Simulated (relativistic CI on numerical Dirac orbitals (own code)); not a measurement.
## Sensitivity of the levels of Rg35+ to α and to the nuclear radius

Method of calculation: Dirac-Coulomb-Breit CI, KLI orbitals optimised for each configuration, derivatives by finite differences, unscaled Slater integrals, QED left out (own radial code, finite nucleus).

Configuration list (outside the closed core [Kr] 4d10 4f14): 5s2.5p6.5d8, 5s2.5p6.5d7.5f, 5s2.5p5.5d9, 5s2.5p4.5d10, 5s2.5p6.5d7.6s, 5s.5p6.5d9, 5s2.5p6.5d7.6p, 5s2.5p6.5d6.6s2. Levels of other configurations are missing.

With x = (α/α₀)² − 1 an excitation energy changes as ω = ω₀ + qx; K = 2q/ω₀ is the relative enhancement. Terms are leading LS components, so labels can repeat. The field-shift factor is F = δν/δ⟨r²⟩ for the transition from the lowest level.

Lowest level 5s2.5p6.5d8 3F_4.

| Level | ω₀ (cm⁻¹) | q (cm⁻¹) | F (GHz/fm²) |
| --- | --- | --- | --- |
| 5s2.5p6.5d8 1D_2 | 20732 | -797.2 | 3.46 |
| 5s2.5p6.5d8 1S_0 | 71855 | 2532 | 10.1 |
| 5s2.5p6.5d8 3F_3 | 278176 | 289900 | 110 |
| 5s2.5p6.5d8 3P_2 | 302395 | 290800 | 113 |
| 5s2.5p6.5d8 3P_1 | 313150 | 290700 | 117 |
| 5s2.5p6.5d8 1G_4 | 318962 | 288000 | 115 |
| 5s2.5p6.5d8 3F_2 | 576137 | 581000 | 220 |
| 5s2.5p6.5d8 3P_0 | 638452 | 582100 | 225 |
| 5s2.5p6.5d7.5f 3G°_4 | 1570675 | 8021 | 266 |
| 5s2.5p6.5d7.5f 3D°_3 | 1572651 | 76220 | 281 |
| 5s2.5p6.5d7.5f 5G°_5 | 1580106 | -502.7 | 266 |
| 5s2.5p5.5d9 1D°_2 | 1581023 | 99080 | 289 |
| 5s2.5p6.5d7.5f 3F°_2 | 1590456 | 24490 | 272 |
| 5s2.5p6.5d7.5f 3H°_6 | 1597020 | -2358 | 267 |
| 5s2.5p6.5d7.5f 3I°_7 | 1601948 | -7858 | 265 |
| 5s2.5p6.5d7.5f 3D°_1 | 1603128 | 20140 | 273 |
| 5s2.5p5.5d9 3F°_4 | 1604758 | 320200 | 342 |
| 5s2.5p5.5d9 1D°_2 | 1614135 | 171400 | 312 |
| 5s2.5p6.5d7.5f 3G°_4 | 1614356 | -786.5 | 269 |
| 5s2.5p6.5d7.5f 3F°_3 | 1621271 | 7182 | 272 |
| 5s2.5p5.5d9 3D°_3 | 1631599 | 156600 | 313 |
| 5s2.5p6.5d7.5f 3P°_0 | 1633709 | -4373 | 269 |
| 5s2.5p6.5d7.5f 3H°_6 | 1652835 | 53540 | 300 |

At this charge energies of transitions that change n are usually good to better than 1 %, and those within a shell (Δn = 0) to a few per cent. Terms inside the open d or f shell come out 10 to 20 % too wide with unscaled integrals.

(1) Which transition from the lowest level has the largest |K|?

Answers

(1) 5s2.5p6.5d8 3F_3 at 278176 cm⁻¹, K = 2.08.
